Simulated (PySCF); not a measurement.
C$_{3}$H$_{8}$BN, singlet, geometry from GFN2-xTB, atoms displaced at random by about 0.08 Å a coordinate; PySCF with PBE0/6-31G, gradient.

Input for PySCF:
```python
from pyscf import gto, scf, dft

mol = gto.Mole()
mol.atom = '''
    B     0.88119103   -1.22236136   -0.69248536
    H     1.48107860   -1.90224679    0.24415855
    H     1.67379924   -0.81465331   -1.39914514
    C    -0.51519150   -1.76772781   -1.23841019
    H    -0.99298276   -1.25942853   -1.96065682
    H    -1.20863104   -2.19075361   -0.49362542
    H    -0.27964808   -2.69906716   -1.90055734
    C    -0.39782680    2.18366820    1.30452500
    C    -0.05742726    1.01105961    0.71031053
    N     0.34401007    0.01181380    0.17587943
    H    -1.54476796    1.85765144    1.46382673
    H    -0.48575524    3.01886783    0.80139453
    H     0.03557425    2.26618089    2.25225097
'''
mol.basis = '6-31g'
mol.verbose = 4
mol.build()

mf = dft.RKS(mol)
mf.xc = 'pbe0'
mf.kernel()
g = mf.nuc_grad_method()
grad = g.kernel()
```

The log (banner, timings and long lists left out):

```
PySCF version 2.14.0

[INPUT] verbose = 4
[INPUT] num. atoms = 13
[INPUT] num. electrons = 38
[INPUT] charge = 0
[INPUT] spin (= nelec alpha-beta = 2S) = 0
[INPUT] symmetry False subgroup None
[INPUT] Mole.unit = angstrom
[INPUT] Symbol           X                Y                Z      unit          X                Y                Z       unit  Magmom
[INPUT]  1 B      0.881191030000  -1.222361360000  -0.692485360000 AA    1.665209710123  -2.309928195651  -1.308607675671 Bohr   0.0
[INPUT]  2 H      1.481078600000  -1.902246790000   0.244158550000 AA    2.798832922954  -3.594725454433   0.461392790471 Bohr   0.0
[INPUT]  3 H      1.673799240000  -0.814653310000  -1.399145140000 AA    3.163022151105  -1.539471642370  -2.644001123116 Bohr   0.0
[INPUT]  4 C     -0.515191500000  -1.767727810000  -1.238410190000 AA   -0.973570836704  -3.340521423677  -2.340256088971 Bohr   0.0
[INPUT]  5 H     -0.992982760000  -1.259428530000  -1.960656820000 AA   -1.876465462815  -2.379974995164  -3.705104414061 Bohr   0.0
[INPUT]  6 H     -1.208631040000  -2.190753610000  -0.493625420000 AA   -2.283981651248  -4.139924329302  -0.932816851923 Bohr   0.0
[INPUT]  7 H     -0.279648080000  -2.699067160000  -1.900557340000 AA   -0.528458282460  -5.100497724208  -3.591532856632 Bohr   0.0
[INPUT]  8 C     -0.397826800000   2.183668200000   1.304525000000 AA   -0.751783697012   4.126534844922   2.465194972648 Bohr   0.0
[INPUT]  9 C     -0.057427260000   1.011059610000   0.710310530000 AA   -0.108521793484   1.910625758510   1.342292365095 Bohr   0.0
[INPUT] 10 N      0.344010070000   0.011813800000   0.175879430000 AA    0.650084816392   0.022324846490   0.332363953645 Bohr   0.0
[INPUT] 11 H     -1.544767960000   1.857651440000   1.463826730000 AA   -2.919188370403   3.510452456504   2.766231613518 Bohr   0.0
[INPUT] 12 H     -0.485755240000   3.018867830000   0.801394530000 AA   -0.917944367172   5.704833404960   1.514416179425 Bohr   0.0
[INPUT] 13 H      0.035574250000   2.266180890000   2.252250970000 AA    0.067225589587   4.282461230823   4.256137497086 Bohr   0.0

nuclear repulsion = 150.563793707486
number of shells = 41
number of NR pGTOs = 142
number of NR cGTOs = 61
basis = 6-31g
ecp = {}

******** <class 'pyscf.dft.rks.RKS'> ********
method = RKS
initial guess = minao
damping factor = 0
level_shift factor = 0
DIIS = <class 'pyscf.scf.diis.CDIIS'>
diis_start_cycle = 1
diis_space = 8
diis_damp = 0
SCF conv_tol = 1e-09
SCF conv_tol_grad = None
SCF max_cycles = 50
direct_scf = True
direct_scf_tol = 1e-13
XC library pyscf.dft.libxc version 7.1.2
    S. Lehtola, C. Steigemann, M. J. T. Oliveira, and M. A. L. Marques,  SoftwareX 7, 1–5 (2018)
XC functionals = pbe0
    C. Adamo and V. Barone,  J. Chem. Phys. 110, 6158 (1999)
    M. Ernzerhof and G. E. Scuseria,  J. Chem. Phys. 110, 5029 (1999)
radial grids:
    Treutler-Ahlrichs [JCP 102, 346 (1995); DOI:10.1063/1.469408] (M4) radial grids

becke partition: Becke, JCP 88, 2547 (1988); DOI:10.1063/1.454033
pruning grids: <function nwchem_prune>
grids dens level: 3
symmetrized grids: False
atomic radii adjust function: <function treutler_atomic_radii_adjust>
small_rho_cutoff = 0
Set gradient conv threshold to 3.16228e-05
Initial guess from minao.
tot grids = 148768
init E= -198.817600493345
  HOMO = -0.318147610813864  LUMO = -0.0460648065663358  gap/eV = 7.40375
cycle= 1 E= -198.252865345709  delta_E= 0.565  |g|= 0.541  |ddm|= 3.21
  HOMO = -0.168853238977385  LUMO = -0.0226149895184378  gap/eV = 3.97935
cycle= 2 E= -198.025972773513  delta_E= 0.227  |g|= 1.12  |ddm|= 1.64
  HOMO = -0.239539772373056  LUMO = -0.0186650486757067  gap/eV = 6.01031
cycle= 3 E= -198.335312724816  delta_E= -0.309  |g|= 0.219  |ddm|= 1.06
  HOMO = -0.252006181449445  LUMO = -0.0169123166537268  gap/eV = 6.39723
cycle= 4 E= -198.345775663288  delta_E= -0.0105  |g|= 0.0559  |ddm|= 0.19
  HOMO = -0.257211523178144  LUMO = -0.0211724574247429  gap/eV = 6.42295
cycle= 5 E= -198.346462275484  delta_E= -0.000687  |g|= 0.0104  |ddm|= 0.0551
  HOMO = -0.256288158450742  LUMO = -0.0188450757824032  gap/eV = 6.46116
cycle= 6 E= -198.346495709338  delta_E= -3.34e-05  |g|= 0.00156  |ddm|= 0.0125
  HOMO = -0.255945226588643  LUMO = -0.0189146143365473  gap/eV = 6.44993
cycle= 7 E= -198.346496387144  delta_E= -6.78e-07  |g|= 0.000443  |ddm|= 0.00225
  HOMO = -0.255991674701  LUMO = -0.0189636236987778  gap/eV = 6.44986
cycle= 8 E= -198.346496444368  delta_E= -5.72e-08  |g|= 9.02e-05  |ddm|= 0.000622
  HOMO = -0.255999169451193  LUMO = -0.0189588538596415  gap/eV = 6.45020
cycle= 9 E= -198.346496447145  delta_E= -2.78e-09  |g|= 1.55e-05  |ddm|= 0.000147
  HOMO = -0.255997306424906  LUMO = -0.018962157418023  gap/eV = 6.45005
cycle= 10 E= -198.346496447225  delta_E= -7.97e-11  |g|= 6.6e-06  |ddm|= 3.12e-05
  HOMO = -0.255997324159879  LUMO = -0.0189607417113611  gap/eV = 6.45009
Extra cycle  E= -198.34649644722  delta_E= 4.77e-12  |g|= 8.36e-06  |ddm|= 1.35e-05
converged SCF energy = -198.34649644722

******** <class 'pyscf.grad.rks.Gradients'> for <class 'pyscf.dft.rks.RKS'> ********
unit = Eh/Bohr
grid_response = False
--------------- RKS gradients ---------------
         x                y                z
0 B     0.0254242077     0.0157881293    -0.0621619711
1 H     0.0155285628    -0.0080548392     0.0216468058
2 H    -0.0223826769    -0.0164936104     0.0268027485
3 C    -0.0427334608     0.1029867444    -0.0094689874
4 H     0.0410347643    -0.0579732436     0.0448651730
5 H    -0.0018102650    -0.0093702512    -0.0004104992
6 H    -0.0005666429    -0.0165919119    -0.0227395659
7 C     0.1003697355     0.0688250745    -0.0685330875
8 C    -0.0800522532     0.1280473461     0.0890082196
9 N     0.0177545106    -0.0822301990    -0.0367113842
10 H    -0.0330559852    -0.0272809630    -0.0101539874
11 H    -0.0052895492    -0.0866838106     0.0597993557
12 H    -0.0142643185    -0.0109671292    -0.0319579067
----------------------------------------------
```
